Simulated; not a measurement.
One change: `[SeH]C1N[SiH2]1` becomes `CC1N[SiH2]1`.

PBE0-D4/def2-TZVP geometries, multiplicity 1. Each molecule was computed in one conformer, which needn't be the lowest.

Scalar relativity is left out up to krypton. Spin–orbit coupling is left out; it splits and shifts lone-pair levels of the heavy atoms by tenths of an eV.

```csv
property,`[SeH]C1N[SiH2]1`
HOMO energy (PBE/def2-TZVPP) / eV,-5.30
HOMO–LUMO gap (PBE0/def2-TZVPP) / eV,5.90
size of the dipole moment (PBE/def2-TZVPP) / D,2.36
size of the dipole moment (B3LYP/def2-TZVPP) / D,2.43
LUMO energy (PBE0/def2-TZVPP) / eV,-0.54
LUMO energy (ωB97M-V/def2-TZVPP) / eV,1.19
```

Q: What does the change do to each property? (Best estimate.)

A: Computed: 
```json
{"property": "HOMO energy (PBE/def2-TZVPP) / eV", "`CC1N[SiH2]1`": "-5.49", "shift": "-0.19"}
{"property": "HOMO–LUMO gap (PBE0/def2-TZVPP) / eV", "`CC1N[SiH2]1`": "6.63", "shift": "0.73"}
{"property": "size of the dipole moment (PBE/def2-TZVPP) / D", "`CC1N[SiH2]1`": "1.07", "shift": "-1.29"}
{"property": "size of the dipole moment (B3LYP/def2-TZVPP) / D", "`CC1N[SiH2]1`": "1.17", "shift": "-1.26"}
{"property": "LUMO energy (PBE0/def2-TZVPP) / eV", "`CC1N[SiH2]1`": "-0.08", "shift": "0.46"}
{"property": "LUMO energy (ωB97M-V/def2-TZVPP) / eV", "`CC1N[SiH2]1`": "1.59", "shift": "0.40"}
```

With PBE0 the HOMO falls by 0.27 eV and the LUMO rises by 0.46 eV, so the gap widens by about 0.73 eV. PBE moves the HOMO by -0.19 eV and ωB97M-V by -0.31 eV. The zero-point energy changes by 79.0 kJ/mol with +6 modes. Dipoles are sizes alone; their direction can turn.

Positive LUMOs are unbound, so they and the gaps depend on the basis.

B3LYP here is the variant with VWN-RPA as its local correlation; programs differ in this.

Wall-clock times of runs on species here (9 to 11 atoms): PBE0-D4/def2-TZVPP single point (2 runs), 2.6 to 4.2 s each; B97M-V/def2-TZVPP single point (2 runs), 7 to 15 s each; wB97M-V/def2-TZVPP single point (2 runs), 10 to 17 s each; PBE0-D4/def2-TZVP relaxation (2 runs), 34 s each; PBE0-D4/def2-TZVP vibrational analysis (2 runs), 1.9 to 3.3 min each. They ran on 2 to 4 threads of Arm Neoverse V1 or Arm Neoverse V2. The hosts were shared, so the times are rough. The program was a development build.
